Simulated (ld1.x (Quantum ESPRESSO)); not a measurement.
# Es (Z = 99) TM semilocal: all-electron and pseudo phase curves

Es, norm-conserving Troullier–Martins (semilocal form), made with ld1.x (Quantum ESPRESSO) 7.5 (PBE, scalar-relativistic). Core [Rn] 5f10, reference 6d1 7s2 7p0. Waves: 7s (bound): rc 2.55 bohr; 6d (bound): rc 2.20 bohr; 6f channel at 0.15 Ry: rc 3.45 bohr; 7p (bound, empty): rc 4.15 bohr. Local part: the p channel. Core correction: a·sin(br)/r model core inside 1.65 bohr.

The phase is arctan(r·u′/u) with u = r·R(r), unwrapped; energies in Ry, scanned from -2 to 5 Ry. A pole is an energy at which the radial function vanishes at the test radius. The pseudo phase is shifted by a multiple of π to meet the all-electron one at the reference energy, and phase errors are pseudo minus all-electron; the curves can meet again beyond the range given. Levels narrower than the energy grid can be missing from the lists of poles.

```
channel  radius (bohr)  reference energy (Ry)  poles, all-electron      poles, pseudo  unbroken range about the reference energy with phases within 0.05 rad  phase error 1 Ry above the reference energy (rad)
      s           4.48                  -0.35          -0.00, 2.77  -0.01, 1.96, 4.00                                                              below 0.7                                             -0.040
      p           4.48                  -0.08           0.79, 3.92         0.73, 2.94                                                              below 1.2                                             -0.024
      d           4.48                  -0.13           0.04, 2.10         0.04, 2.08                                                              below 3.3                                             -0.019
      f           4.48                   0.15    -0.67, 1.54, 4.16         1.23, 2.92                                                            -0.6 to 0.5                                             -0.115
```

Phases in the d channel:

| E (Ry) | all-electron | pseudo |
| --- | --- | --- |
| -2.00 | 1.410 | 1.410 |
| -1.52 | 1.385 | 1.385 |
| -1.04 | 1.342 | 1.342 |
| -0.56 | 1.228 | 1.228 |
| -0.08 | -1.268 | -1.268 |
| 0.40 | -1.865 | -1.865 |
| 0.88 | -3.116 | -3.136 |
| 1.36 | -4.484 | -4.488 |
| 1.84 | -4.663 | -4.666 |
| 2.32 | -4.748 | -4.752 |
| 2.80 | -4.831 | -4.840 |
| 3.28 | -5.015 | -5.059 |
| 3.76 | -6.795 | -7.116 |
| 4.24 | -7.650 | -7.683 |
| 4.72 | -7.769 | -7.784 |

Run time: the run behind this took 2.6 s (wall time) on one thread (processor not recorded).
